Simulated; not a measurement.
Basis-set extrapolation for C3H9BSi, SMILES `BC(=C)C[SiH3]` (PBE0-D4/def2-TZVP geometry, frozen core). Multiplicity 1, RHF reference.

|  | def2-TZVPP | def2-QZVPP |
| --- | --- | --- |
| HF | -432.484639 | -432.500303 |
| MP2 correlation | -0.726793 | -0.773299 |
| CCSD(T) correlation | -0.820912 | not run |

Energies in hartree. Use E(X) = E(∞) + A·exp(−7.88·√X) for Hartree–Fock and E(X) = E(∞) + B·X^(−2.97) for correlation, with X = 3 and 4, and add CCSD(T) minus MP2 of the smaller set to the MP2 limit.

Task: What is the CCSD(T) energy at the basis-set limit?

Result: HF limit: -432.500303 + (-0.015664) × 0.13774 = -432.50246. MP2 limit: -0.773299 + (-0.046506) × 0.74074 = -0.80775. Higher-order term: -0.820912 − (-0.726793) = -0.09412. Total: -433.40433 hartree, 62.0 kcal/mol below CCSD(T)/def2-TZVPP.

Wall-clock times of runs on this molecule (14 atoms): PBE0-D4/def2-TZVPP single point, 2.1 s; PBE0-D4/def2-TZVP vibrational analysis, 3.2 min. They ran on 4 threads of Intel Xeon 6975P-C. The hosts were shared with other jobs. The program was a development build.
